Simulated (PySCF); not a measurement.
From computed data to an observable: refractive index and permittivity of the vapour

In(F)2(Me)(SH2) (CH₅F₂InS), SMILES S.[CH3][In]([F])[F] (of its parts, which are bonded in the computed structure), neutral, multiplicity 1.

Geometry: B3LYP-D3(BJ)/def2-SVP. The structure was generated by enumeration; whether it is a known compound was not checked. The def2 effective core potentials stand for the cores of In; spin–orbit coupling is left out.

PBE/def2-TZVP run with PySCF gives a mean static polarisability of 71.4 bohr³ and a dipole moment of 3.32 D. Take an ideal gas at 298.15 K and 0.1 bar, whether or not the substance is that volatile.

Work out n − 1 in the optical limit and the static ε − 1.


Polarisability volume α' = 71.4 × 0.148185 = 10.58 Å³. Number density N = p/kT = 2.43e-6 Å⁻³.
Dilute limit of Lorentz–Lorenz: n − 1 = 2π N α' = 0.00016.
Orientation term of Debye: μ²/(3kT) = 8.098 Å³ × μ²(D²) = 89.26 Å³.
ε − 1 = 4π N (α' + μ²/3kT) = 0.0030. Orientation of the dipole supplies 89 % of the static response; it can't follow optical fields. Vibrational polarisation and dispersion are left out.
